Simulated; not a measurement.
Program: an electronic-structure code. Geometries: PBE0-D4/def2-TZVP. ΔE: electronic, gas phase. CBS: MP2 limit from def2 TZ/QZ plus the TZ coupled-cluster correction, frozen cores. This one scheme is used for every species. DFT in def2-TZVPP. B3LYP here is the variant with VWN-RPA as its local correlation; programs differ in this. One conformer a species, not always the lowest.

`C#CC[SiH2]C` + H₂ → `C#CC[SiH3]` + CH₄  (hydrogenolysis of the Si–C bond)

```tsv
level	ΔE (kJ/mol)	difference from CCSD(T)/CBS
r2SCAN-D4	-20.6	1.6
PBE0-D4	-22.6	-0.4
B3LYP-D4	-25.6	-3.4
ωB97X-V	-24.6	-2.4
ωB97M-V	-22.1	0.1
PBE0	-28.0	-5.8
SCS-MP2/def2-TZVPP	-25.9	-3.7
HF/def2-QZVPP	-46.5	-24.3
SCS-MP2/def2-QZVPP	-24.3	-2.1
MP2/CBS(def2)	-16.6	5.6
CCSD(T)/CBS	-22.2	0
```

Largest T1 diagnostic among the species: 0.012.

The D4 term adds +9.4 kJ/mol with B3LYP and +5.3 kJ/mol with PBE0; it sums over pairs of atoms, weighted by their polarisabilities, and B3LYP, whose exchange is more repulsive, gets the larger term. In def2-TZVPP, CCSD(T) changes the Hartree–Fock value by +21.9 kJ/mol (the triples alone add +4.0 kJ/mol) and MP2 changes it by +27.5 kJ/mol.

CCSD(T)/CBS has its own doubt, a few kJ/mol and more with outer-core shells, so smaller differences from it don't rank the levels.

Wall times of runs on species here (2 to 13 atoms): B97M-V/def2-TZVPP single point (3 runs), 0.15 to 6.5 s each on 2 threads; CCSD(T)/def2-TZVPP single point (4 runs), 0.1 s to 2.7 min each on 2 to 4 threads. They ran on AMD EPYC 9R14 or Arm Neoverse V1 (where recorded). Some hosts were shared, and the program was a development build.
